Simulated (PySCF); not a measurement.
Structure elucidation problem

The spectra below were simulated for a compound C₃H₁₀O₂Si₂.

¹H NMR (400 MHz, computed): δ 4.82 (s, 2H), 4.41 (m, 1H), 4.36 (m, 1H), 3.98 (t, 3H), 1.96 (br s, 1H), 1.85 (q, 2H).

¹³C{¹H} NMR (computed): δ 166.0, 91.6, 22.6.

Method: NMR shieldings at PBE0/pcSseg-1/GIAO, GFN2-xTB geometry, in PySCF (no solvent, one averaged value for each set of equivalent atoms, single conformer, non-relativistic).

References, each an isolated molecule treated in the same way: ¹H, ¹³C against TMS.

Question: Which candidate is it?
A. C=CO[SiH2]OC[SiH3]
B. CO[C@@H]1C[Si@@H]1O[SiH3]
C. O=C(CC[SiH3])O[SiH3]
D. C=C(C[SiH3])O[SiH2]O
E. CO[SiH2]O/C=C/[SiH3]

Answer: D. 

1. Rings plus π bonds: 1 (no ring in the answer).
2. 3 carbon signals for 3 carbons: no two carbons are equivalent.
3. Carbon types of the structure: 1 × C, 2 × CH2, leaving 6 H on heteroatoms.
4. δC 166.0: alkene carbon bearing oxygen; an sp2 carbon further deshielded by the attached heteroatom.
5. δC 91.6: β carbon of an enol-ether or enamine type C=C; the O or N lone pair pushes π density onto this β carbon and shields it.
6. δH 4.41, 4.36: hydrogen on a β carbon of an enol-ether or enamine type C=C; lone-pair donation from O or N shields it, upfield of ordinary alkene protons.
7. δH 1.96: hydrogen on an oxygen bonded to Si; exchangeable; this is the value without hydrogen bonding to other molecules.
8. δH 1.85: hydrogen on an allylic sp3 CH2 bonded to Si; allylic position.

The others: CO[SiH2]O/C=C/[SiH3] has carbons computed at 154.7, 101.2, 52.7, with a different DEPT pattern; CO[C@@H]1C[Si@@H]1O[SiH3] would give 6 signals for carbon-bound and other non-exchanging H, not 5; O=C(CC[SiH3])O[SiH3] would give 4 signals for carbon-bound and other non-exchanging H, not 5; C=CO[SiH2]OC[SiH3] would give 6 signals for carbon-bound and other non-exchanging H, not 5.

OH and NH positions are those of a molecule without intermolecular hydrogen bonds; in solution they move with solvent, concentration and temperature, and exchange usually removes their couplings. Shifts are as computed. Against solution values, carbons near 30 ppm lie about +3 ppm off and those near 130 ppm about +5 ppm. Of 1211 compounds with measured shifts, 218 miss one by over three times the rms of a fit or turn the order of signals round; such compounds aren't used in these exercises. Multiplicities follow the n + 1 count of equivalent neighbours, as no J values were calculated; m marks all less simple cases, F and P coupling included.

Time and hardware: 5 timed runs behind this (PBE0/pcSseg-1 NMR shielding; inputs of 17 atoms) took 31 to 49 s of wall time each (median 36 s), on one thread of various Arm Neoverse and Intel Xeon processors. The hosts were shared with other jobs.
